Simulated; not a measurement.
Consider the formal exchange of groups at the Si–P bond: `CC[SiH2]P` + acetylene → `C#C[SiH2]CC` + PH₃.

Calculated with an electronic-structure code (gas phase, PBE0-D4/def2-TZVP geometries, no zero-point term in ΔE). CBS: MP2 limit from def2 TZ/QZ plus the TZ coupled-cluster correction, frozen cores. This one scheme is used for every species. Functionals use def2-TZVPP. B3LYP here is the variant with VWN-RPA as its local correlation; programs differ in this. One conformer a species, not always the lowest.

(1) Is it downhill or uphill in electronic energy at CCSD(T)/CBS, and by how much? (Estimate.)

(2) What do these levels give: B3LYP-D4, HF/def2-TZVPP, SCS-MP2/def2-QZVPP, HF/CBS(def2), MP2/CBS(def2), CCSD/CBS(def2)? (Estimate.)

Largest T1 diagnostic among the species: 0.013.

Results:

(1) The program gave: Downhill: ΔE = -0.20 eV.

(2) The calculation gave: B3LYP-D4 -0.22, HF/def2-TZVPP -0.33, SCS-MP2/def2-QZVPP -0.27, HF/CBS(def2) -0.34, MP2/CBS(def2) -0.22, CCSD/CBS(def2) -0.21 eV.

In def2-TZVPP, CCSD(T) changes the Hartree–Fock value by +0.10 eV (the triples alone add +0.01 eV) and MP2 changes it by +0.08 eV. The D4 term adds +0.04 eV with B3LYP and +0.02 eV with PBE0; it sums over pairs of atoms, weighted by their polarisabilities, and B3LYP, whose exchange is more repulsive, gets the larger term.

Wall times of runs on species here (4 to 13 atoms): PBE0-D4/def2-TZVPP single point (4 runs), 0.4 to 3.3 s each; CCSD(T)/def2-TZVPP single point (4 runs), 1 s to 3.2 min each. They ran on 2 to 4 threads of Arm Neoverse V2 (where recorded). Some hosts were shared with other jobs. The program was a development build.
